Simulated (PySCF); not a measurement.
## Finite-field polarisability of B⁺ (boron, charge +1)

[He] 2s2, closed-shell 1S. All numbers are calculated (PySCF 2.14, scalar relativity by spin-free X2C-1e, in aug-cc-pCVTZ-DK with one added diffuse shell each of s, p, d, f type (8s7p5d3f, 75 functions)). Frozen: 1s2. Energy changes in a uniform field (μhartree):

```tsv
axis	F (au)	HF	MP2	CCSD	CCSD(T)
x	0.0042	-99.990	-94.302	-84.905	-84.905
x	0.0084	-400.018	-377.277	-339.710	-339.710
```

Task: Derive α along x at CCSD(T) from the two fields.

Result: With ΔE = −αF²/2 − γF⁴/24, α = −(16 ΔE(F) − ΔE(2F))/(6F²) = 9.626 bohr³.

Task: And the mean polarisability at each level?

Result: HF 11.34, MP2 10.69, CCSD 9.626, CCSD(T) 9.626 bohr³.

The same two fields give the second hyperpolarisability, to two digits from the fit; its basis error is larger: HF 370, MP2 430, CCSD 590, CCSD(T) 590 au.
